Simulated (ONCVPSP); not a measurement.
## lead: ONCV pseudisation with PBEsol, fully relativistic reference atom.

Pb, optimised norm-conserving Vanderbilt (ONCV), made with ONCVPSP 4.0.1 (PBEsol, fully relativistic). Core [Kr] 4d10 4f14 5s2, reference 5p6 5d10 6s2 6p2. Waves: 6s: rc 1.55 bohr, ncon 4, nbas 8, qcut 3.8 1/bohr, local; 5p+6p: rc 1.55 bohr, ncon 4, nbas 7, qcut 10.1 1/bohr, 2 projectors; 5d: rc 1.60 bohr, ncon 4, nbas 9, qcut 10 1/bohr, 2 projectors, debl 0.7 Ha. Local part: the s channel. Core correction: Teter function fitted to the true core (icmod 2), fcfact 0.25.

Open shells are filled in proportion to 2j + 1.

All-electron outer shells of the reference configuration (PBEsol, scalar-relativistic, ld1.x):

```
shell  level (eV)  outermost node (bohr)  outermost maximum (bohr)
   5s     -144.19                   0.45                      0.79
   4f     -132.94                      –                      0.35
   5p      -85.81                   0.49                      0.88
   5d      -21.16                   0.52                      1.07
   6s      -12.10                   1.01                      1.95
   6p       -3.52                   1.18                      2.63
```

(1) Does the generator finish with these settings?

Results:

(1) No. ONCVPSP 4.0.1 stopped with "optimize: ERROR ps0norm > uunorm, code will stop": the continuity conditions at rc already need more norm inside rc than the all-electron wave has, so norm conservation cannot be met. It happened in the s channel.

The ONCVPSP run behind this lasted 0.28 s of wall time on one thread (processor not recorded).
